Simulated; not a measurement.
Reactions of C2H4AlF, SMILES `C=[CH][AlH][F]`.

Gas-phase electronic energies from the program, PBE0-D4/def2-TZVP geometries. CBS: MP2 limit from def2 TZ/QZ plus the TZ coupled-cluster correction, frozen cores. This one scheme is used for every species. Functionals use def2-TZVPP. For Ge outer-core shells are correlated without core-valence functions, which leaves a few kJ/mol of doubt a bond. Scalar relativity is left out up to krypton. Each species was taken in one conformer, which may not be the lowest.

| reaction | CCSD(T)/CBS(def2) (kJ/mol) |
| --- | --- |
| `C=[CH][AlH][F]` + `[NH2][GeH2][SiH2]Cl` → `C=[CH][AlH][SiH2]Cl` + `[NH2][GeH2][F]` | 121 |
| `C=[CH][AlH][F]` + `OB([SiH3])OCF` → `C=[CH][Al]([F])[SiH3]` + `OBOCF` | -38 |
| `C=[CH][AlH][F]` + `OB([SiH3])O[SiH3]` → `O[B](O[SiH3])[AlH][F]` + `C=C[SiH3]` | 31 |
| `C=[CH][AlH][F]` + `C=C(N)BF` → `F[BH][AlH][F]` + `C=CC(=C)N` | 91 |
| `C=[CH][AlH][F]` + `CNC=N` → `N=C[NH][AlH][F]` + `C=CC` | -118 |
| `C=[CH][AlH][F]` + `OCB(F)O[SiH3]` → `C=[CH][Al]([F])[F]` + `OCBO[SiH3]` | -28 |
| `C=[CH][AlH][F]` + `O[SiH2][Si](F)(Cl)Cl` → `O[SiH2][AlH][F]` + `C=C[Si](F)(Cl)Cl` | -1 |
| `C=[CH][AlH][F]` + `N[Si](F)(F)[SiH3]` → `C=[CH][AlH][NH2]` + `F[Si](F)(F)[SiH3]` | ? |
| `C=[CH][AlH][F]` + CH₃SH → `[F][AlH][CH2]S` + `C=C` | ? |
| `C=[CH][AlH][F]` + H₂ → `[F][AlH2]` + `C=C` | ? |

(1) Fill in the missing values. (An estimate is asked.)

Largest T1 diagnostic: 0.014, for `F[BH][AlH][F]`.

Answers

(1) Computed: `C=[CH][AlH][F]` + `N[Si](F)(F)[SiH3]` → `C=[CH][AlH][NH2]` + `F[Si](F)(F)[SiH3]`: +14.1 kJ/mol; `C=[CH][AlH][F]` + CH₃SH → `[F][AlH][CH2]S` + `C=C`: +14.2 kJ/mol; `C=[CH][AlH][F]` + H₂ → `[F][AlH2]` + `C=C`: -6.2 kJ/mol.

Wall times of runs on species here (2 to 12 atoms): PBE0-D4/def2-TZVPP single point (30 runs), 0.05 to 5.5 s each; PBE0-D4/def2-TZVP vibrational analysis (23 runs), 0.15 s to 3.4 min each. They ran on 2 to 4 threads of various AMD EPYC, Arm Neoverse and Intel Xeon processors (where recorded). Some hosts were shared, and the program was a development build.
